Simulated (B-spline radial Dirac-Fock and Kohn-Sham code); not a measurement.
## Form factor and incoherent scattering function of Pu⁶⁸⁺

System: Pu⁶⁸⁺, configuration [Ar] 3d8.

Input file task.json (cfg lists n, l and occupation; rrms is the nuclear radius in fm):

```json
{"items": [{
  "Z": 94,
  "q": 68,
  "cfg": [[1, 0, 2], [2, 0, 2], [2, 1, 6], [3, 0, 2], [3, 1, 6], [3, 2, 8]],
  "A": 244,
  "rrms": 5.8948,
  "do": ["scatter"],
  "s": [0.0, 0.05, 0.1, 0.15, 0.2, 0.25, 0.3, 0.35, 0.4, 0.45, 0.5, 0.6, 0.7, 0.8, 0.9, 1.0, 1.1, 1.2, 1.4, 1.6, 1.8, 2.0, 2.5, 3.0, 3.5, 4.0, 5.0, 6.0],
  "pz": [0, 0.1, 0.14, 0.2, 0.29, 0.41, 0.59, 0.84, 1.2, 1.7, 2.4, 3.5, 5.0, 7.1, 10.0, 14.0, 20.0, 29.0, 42.0, 59.0, 85.0],
  "hv_scatter": [5000, 10000, 17479.3, 20000, 50000, 100000, 200000, 1000000]
}]}
```

Launch: `python xray_run.py task.json out`

Model: Dirac-Fock densities. Program: a radial atomic solver. f₀ is the Fourier transform of the spherical electron density, S the Waller-Hartree incoherent function, and s = sin θ/λ. The electron scattering factor follows from the Mott-Bethe formula f_e = 0.023934 Å⁻¹·(Z − f₀)/s².

```
s (Å⁻¹)      f₀       S  f_e (Å)
      0  26.000   0.000        –
   0.05  25.993   0.006  651.069
    0.1  25.973   0.023  162.815
   0.15  25.940   0.053   72.398
    0.2  25.893   0.093   40.752
   0.25  25.833   0.146   26.104
    0.3  25.761   0.209   18.147
   0.35  25.675   0.284   13.349
    0.4  25.577   0.369   10.235
   0.45  25.466   0.465    8.100
    0.5  25.343   0.572    6.573
    0.6  25.060   0.816    4.583
    0.7  24.733   1.097    3.383
    0.8  24.362   1.414    2.604
    0.9  23.951   1.762    2.070
      1  23.503   2.140    1.687
    1.1  23.022   2.542    1.404
    1.2  22.510   2.966    1.188
    1.4  21.412   3.866    0.886
    1.6  20.240   4.811    0.690
    1.8  19.022   5.778    0.554
      2  17.788   6.744    0.456
    2.5  14.791   9.059    0.303
      3  12.147  11.120    0.218
    3.5  10.005  12.889    0.164
      4   8.383  14.392    0.128
      5   6.387  16.770    0.084
      6   5.356  18.556    0.059
```

f₀ starts at the number of electrons, 26, and has fallen to half at s ≈ 2.84 Å⁻¹. The sum of ⟨r²⟩ over the electrons is 0.3632 bohr². For an ion f_e diverges as s goes to zero, because of the net charge.

Values without a named source are computed, but for edge energies of neutral atoms, which are taken from tables.
